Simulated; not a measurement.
Results of a calculation; reference values are marked as such.
Species: Th. Configuration: [Rn] 6d2 7s2.

Code: a radial shooting solver on a logarithmic mesh with Libxc functionals. Model: scalar-relativistic Kohn-Sham, PBEsol, spin-polarised, spherical densities, finite nucleus; open shells are filled with parallel spins first (spin-orbit coupling, left out, can overturn this in heavy ions); Fermi nuclear charge, rms radius 5.7848 fm; hard spherical wall at 20 bohr.

Energy parts (eV):
part                       energy
total                  -719113.53
kinetic                 837188.06
electron-nucleus      -1812802.55
Hartree                 268658.18
exchange-correlation    -12157.22

Orbitals (lengths in bohr, moments of r in powers of bohr; r(90%) holds 90 % of the orbital's charge):
orbital  occ.  eigenvalue (eV)  r(90%)      <r>   <1/r>
1s up       1        -109874.3  0.0261  0.01411   117.9
1s down     1        -109874.3  0.0261  0.01411   117.9
2s up       1        -20377.54  0.0925  0.05925   27.77
2s down     1        -20377.51  0.0925  0.05925   27.77
2p up       3        -17068.21  0.0897  0.05487   23.48
2p down     3        -17068.18  0.0897  0.05487   23.48
3s up       1        -5107.433   0.224   0.1528   10.26
3s down     1        -5107.421   0.224   0.1528   10.26
3p up       3        -4182.879   0.234   0.1565   9.043
3p down     3        -4182.867   0.234   0.1565   9.043
3d up       5        -3350.012   0.220   0.1422   8.412
3d down     5        -3349.992   0.220   0.1422   8.412
4s up       1        -1283.614   0.475   0.3319   4.468
4s down     1        -1283.591   0.475   0.3319   4.468
4p up       3        -981.1120   0.515   0.3566   3.953
4p down     3        -981.0901   0.515   0.3566   3.953
4d up       5        -666.4174   0.549   0.3708   3.570
4d down     5        -666.3913   0.549   0.3707   3.570
4f up       7        -329.4086   0.576   0.3703   3.221
4f down     7        -329.3803   0.576   0.3702   3.221
5s up       1        -282.7960   0.985   0.6975   1.995
5s down     1        -282.7162   0.985   0.6975   1.995
5p up       3        -190.4655    1.12   0.7848   1.725
5p down     3        -190.3917    1.12   0.7848   1.725
5d up       5         -90.8346    1.35   0.9290   1.421
5d down     5         -90.7654    1.35   0.9287   1.421
6s up       1         -45.9626    2.18    1.538  0.8548
6s down     1         -45.6190    2.17    1.530  0.8594
6p up       3         -23.5864    2.71    1.884  0.6853
6p down     3         -22.9418    2.69    1.869  0.6919
6d up       2          -3.4746    4.79    3.105  0.4142
6d down     0          -2.5587    5.05    3.211  0.4060
7s up       1          -4.7383    5.78    3.991  0.3147
7s down     1          -3.9859    6.05    4.139  0.3027
7p up       0          -1.3716    8.56    5.735  0.2176
7p down     0          -1.0030    9.32    6.165  0.2013

The highest occupied level is 6d up at -3.475 eV. The spin density at the nucleus is 0.07 e/bohr^3 (1s 0.02, 2s -0.49, 3s -0.02, 4s 0.35, 5s -0.10, 6s -14.62, 7s 14.92).

Run time: the calculation behind this took 0.41 s on one thread (processor not recorded).
